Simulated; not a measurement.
H3AlF3N (SMILES N.[F][Al]([F])[F]), singlet, at a GFN2-xTB geometry (such geometries of metal compounds can be far from the true shape); PBE/cc-pVQZ run with an electronic-structure code.

Here is a job for the program.
Input:
```yaml
crystal:
  periodic: [false, false, false]
  atoms:
    - {symbol: Al, position_ang: [-0.02619688, 0.17783048, 0.22839373]}
    - {symbol: F, position_ang: [1.54997797, 0.20738248, 0.70826169]}
    - {symbol: F, position_ang: [-1.08266463, -0.71476110, 1.12428986]}
    - {symbol: F, position_ang: [-0.61434400, 1.50545693, -0.55068566]}
    - {symbol: N, position_ang: [0.15682512, -1.06456535, -1.36725744]}
    - {symbol: H, position_ang: [-0.73324170, -1.15255838, -1.85067005]}
    - {symbol: H, position_ang: [0.45338358, -1.98845383, -1.06372389]}
    - {symbol: H, position_ang: [0.84591767, -0.70153145, -2.02071541]}
basis:
  gaussian:
    orbitals: cc-pVQZ
hamiltonian:
  xc: pbe
```

### Question
What does the program print? Leave out banner, timings and long lists.

### Answer

```
Functional definition: PBE
1219 factors; their error is unknown
mean field evaluation 1: about -16272.9771 eV, gradient 9.4e1 eV
mean field evaluation 2: about -16237.2277 eV, gradient 1.8e2 eV
mean field evaluation 4: about -16285.9607 eV, gradient 1.1e1 eV
mean field evaluation 8: about -16286.1548 eV, gradient 2.0e-2 eV
mean field evaluation 16: about -16286.1125 eV, gradient 6.1e-5 eV
mean field -16286.11253645 eV, -598.5035965909 hartree, gradient 6.1e-5 eV, S^2 0.000000; 0 other end points of the search recorded, 0 dependent functions left out
reference -16286.11260267 eV, -598.5035990244 hartree; 25, 25 occupied and 344, 344 virtual orbitals, 1219 factors
Total energy: -16286.11260267 eV, -598.5035990244 hartree
```
